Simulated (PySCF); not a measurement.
Someone meant to run PySCF with HF/3-21G on H$_{10}$Si$_{4}$, triplet, at the geometry of the source list (a higher spin typed on purpose: for a closed-shell molecule this is an excited state).

Input for PySCF:
```python
from pyscf import gto, scf

mol = gto.M(
    atom='''
Si   -0.007900    2.108500   -0.742900
Si    0.052400    0.167200    0.539700
Si    1.918400   -1.145100    0.078200
Si   -1.934300   -1.039300    0.419500
H     1.201500    2.926100   -0.623400
H    -0.142900    1.776200   -2.163800
H    -1.131200    2.990100   -0.416800
H     0.189400    0.604500    1.951000
H     3.187600   -0.428500    0.223200
H     1.872400   -1.627700   -1.304800
H     2.021200   -2.334400    0.927000
H    -1.951000   -2.225300    1.278900
H    -3.117300   -0.255300    0.781800
H    -2.158300   -1.517000   -0.947700
''',
    basis='3-21g',
    charge=0,
    spin=4,
    verbose=3,
)

mf = scf.UHF(mol)
mf.kernel()
mf.analyze()
```

Output, abridged:

```
converged SCF energy = -1154.85832331938  <S^2> = 6.0203376  2S+1 = 5.0081284
**** MO energy ****
                             alpha | beta                alpha | beta
MO #1   energy= -68.3401497083197  | -68.3288247087091  occ= 1 | 1
MO #2   energy= -68.3169545919849  | -68.3124982324301  occ= 1 | 1
MO #3   energy= -68.316919878104   | -68.312462595176   occ= 1 | 1
MO #4   energy= -68.2865445321452  | -68.2794152341692  occ= 1 | 1
MO #5   energy= -6.16329790229003  | -6.14656783538167  occ= 1 | 1
MO #6   energy= -6.13541830709972  | -6.12849943540386  occ= 1 | 1
MO #7   energy= -6.13497740177502  | -6.12804125784778  occ= 1 | 1
MO #8   energy= -6.11140352866516  | -6.0999107940444   occ= 1 | 1
MO #9   energy= -4.26064654275163  | -4.23657600417518  occ= 1 | 1
MO #10  energy= -4.25690352094576  | -4.23648564418473  occ= 1 | 1
MO #11  energy= -4.24939640839437  | -4.23192460379566  occ= 1 | 1
MO #12  energy= -4.23610454085835  | -4.22450690145744  occ= 1 | 1
MO #13  energy= -4.23607827717355  | -4.22435917849677  occ= 1 | 1
MO #14  energy= -4.22698197732743  | -4.22350055986373  occ= 1 | 1
MO #15  energy= -4.22691039364523  | -4.22342102978877  occ= 1 | 1
MO #16  energy= -4.22661140640061  | -4.2180436639486   occ= 1 | 1
MO #17  energy= -4.22647009732271  | -4.21802013778558  occ= 1 | 1
MO #18  energy= -4.21246068017843  | -4.19615805730535  occ= 1 | 1
MO #19  energy= -4.20118313023945  | -4.19522868427515  occ= 1 | 1
MO #20  energy= -4.2011299847254   | -4.18866562383361  occ= 1 | 1
MO #21  energy= -0.886866552842016 | -0.768570674272481 occ= 1 | 1
MO #22  energy= -0.783417488052145 | -0.721890916204327 occ= 1 | 1
MO #23  energy= -0.781904236065084 | -0.712987822175599 occ= 1 | 1
MO #24  energy= -0.700101950459748 | -0.632468527294358 occ= 1 | 1
MO #25  energy= -0.549646859683333 | -0.503862431144051 occ= 1 | 1
MO #26  energy= -0.537686959691405 | -0.491204651952127 occ= 1 | 1
MO #27  energy= -0.527022097594368 | -0.48552631979732  occ= 1 | 1
MO #28  energy= -0.507640108185057 | -0.485278839103665 occ= 1 | 1
MO #29  energy= -0.503142321344996 | -0.482298062735917 occ= 1 | 1
MO #30  energy= -0.500313534079486 | -0.471564164671585 occ= 1 | 1
MO #31  energy= -0.482934425074859 | -0.428466516242663 occ= 1 | 1
MO #32  energy= -0.474817144428373 | -0.121995854777582 occ= 1 | 0
MO #33  energy= -0.474465241268543 | -0.11361731060517  occ= 1 | 0
MO #34  energy= -0.152006814016274 | 0.132162696589512  occ= 1 | 0
MO #35  energy= -0.135831765185619 | 0.139169834334673  occ= 1 | 0
MO #36  energy= 0.0736112663015989 | 0.144484561285837  occ= 0 | 0
MO #37  energy= 0.124217861752975  | 0.157797783484772  occ= 0 | 0
MO #38  energy= 0.126308490484725  | 0.162391803020955  occ= 0 | 0
MO #39  energy= 0.132292978278093  | 0.174611011520199  occ= 0 | 0
MO #40  energy= 0.193981566923763  | 0.231707585956823  occ= 0 | 0
MO #41  energy= 0.196521870045838  | 0.238157193368524  occ= 0 | 0
MO #42  energy= 0.23430405384497   | 0.271537534685642  occ= 0 | 0
MO #43  energy= 0.246297422332265  | 0.271691448837688  occ= 0 | 0

To work with the spin densities directly, `use mulliken_meta_spin()` only printing them here.

 ** Mulliken spin pop alpha/beta on meta-lowdin orthogonal AOs **
 ** Mulliken Spin Density (per atom)  **
spin density of  0 Si =      0.83289
spin density of  1 Si =      1.64750
spin density of  2 Si =      0.60870
spin density of  3 Si =      0.60880
spin density of  4 H =      0.02447
spin density of  5 H =     -0.02142
spin density of  6 H =      0.02428
spin density of  7 H =     -0.05864
spin density of  8 H =      0.11816
spin density of  9 H =     -0.01147
spin density of  10 H =      0.05989
spin density of  11 H =      0.06010
spin density of  12 H =      0.11818
spin density of  13 H =     -0.01145
 ** Mulliken pop alpha/beta on meta-lowdin orthogonal AOs **
 ** Mulliken atomic charges   ( Nelec_alpha | Nelec_beta ) **
charge of  0Si =      0.15323  (     7.33983      6.50694 )
charge of  1Si =     -0.00066  (     7.82408      6.17658 )
charge of  2Si =      0.28823  (     7.16024      6.55153 )
charge of  3Si =      0.28836  (     7.16022      6.55142 )
charge of  4H =     -0.05363  (     0.53905      0.51458 )
charge of  5H =     -0.07383  (     0.52621      0.54763 )
charge of  6H =     -0.05358  (     0.53893      0.51465 )
charge of  7H =     -0.06362  (     0.50249      0.56113 )
charge of  8H =     -0.09074  (     0.60445      0.48629 )
charge of  9H =     -0.07796  (     0.53325      0.54472 )
charge of  10H =     -0.07350  (     0.56669      0.50680 )
charge of  11H =     -0.07358  (     0.56684      0.50674 )
charge of  12H =     -0.09075  (     0.60447      0.48628 )
charge of  13H =     -0.07796  (     0.53325      0.54471 )
Dipole moment(X, Y, Z, Debye):  0.01278, -0.77649,  0.39755
```

**Question.** Diagnose this run.

**Answer.** The spin was typed as 4, another state of the same parity. The run ends without an error, but with the wrong result: -1154.85832 Eh against -1155.10281 Eh for the correct input (153.4 kcal/mol). Signs: electrons (alpha, beta) 35, 31 in place of 34, 32; <S^2> 6.02 in place of 2.01. Mend: spin=2.
```diff
     charge=0,
-    spin=4,
+    spin=2,
 )
```
